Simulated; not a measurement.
`OC[CH2][GaH2]` + H₂Se → `[GaH2][SeH]` + `CCO` at 298.15 K and 1 bar (ligand exchange at a Ga–C bond).

Program: an electronic-structure code. Geometries: PBE0-D4/def2-TZVP. ΔE: electronic, gas phase. CCSD(T)/CBS adds triple-zeta CCSD(T) − MP2 to the extrapolated MP2 energy (def2 sets, frozen cores). For Ga, Se outer-core shells are correlated without core-valence functions, which leaves a few kJ/mol of doubt a bond. Scalar relativity is left out up to krypton. One conformer a species, not always the lowest. Close contacts that the SMILES don't draw, and that count in the energies: Ga···O 2.21 Å in `OC[CH2][GaH2]`.

```tsv
species	CCSD(T)/CBS energy (Eh)	H − E (kJ/mol)	S (J/(mol·K))
`OC[CH2][GaH2]`	-2079.41289	238.3	322.0
H₂Se	-2401.89790	45.8	219.1
`[GaH2][SeH]`	-4326.46797	70.5	291.2
`CCO`	-154.88256	224.2	269.4
```

H − E and S are ideal-gas, rigid-rotor, harmonic terms from PBE0-D4/def2-TZVP, for one conformer and one mirror image of each species. 1 Eh = 2625.50 kJ/mol, R = 8.31446 J/(mol·K).

Q: By hand: ΔE, ΔH, ΔS and ΔG.

A: ΔE = (-4326.46797) + (-154.88256) − (-2079.41289) − (-2401.89790) = -0.03974 Eh = -104.3 kJ/mol. Δ(H − E) = 70.5 + 224.2 − 238.3 − 45.8 = 10.6, so ΔH = -93.7 kJ/mol. ΔS = 291.2 + 269.4 − 322.0 − 219.1 = 19.5 J/(mol·K). ΔG = -93.7 − 298.15 × (19.5)/1000 = -99.5 kJ/mol.

Q: By hand: the equilibrium constant, and the temperature at which ΔG would vanish if ΔH and ΔS stayed fixed.

A: log₁₀ K = −ΔG/(RT ln 10) = 17.4. ΔH and −TΔS have one sign here, so there is no such temperature.

ΔH outweighs TΔS. A doubt of 5 kJ/mol in ΔE shifts log₁₀ K by 0.9 here. Other conformers and mirror images would add mixing entropy, several J/(mol·K) or more a flexible species. These are equilibria of isolated gas molecules and say nothing of rates. Largest T1 diagnostic: 0.012 (customary marks: 0.02 for closed shells, 0.045 for open ones).

Wall-clock times of runs on species here (3 to 11 atoms): PBE0-D4/def2-TZVP relaxation (4 runs), 3.7 to 27 s each; PBE0-D4/def2-TZVP vibrational analysis (4 runs), 4.5 s to 1.8 min each. They ran on 2 to 4 threads of AMD EPYC 7R13 or Intel Xeon Platinum 8488C (where recorded). Some hosts were shared with other jobs. The program was a development build.
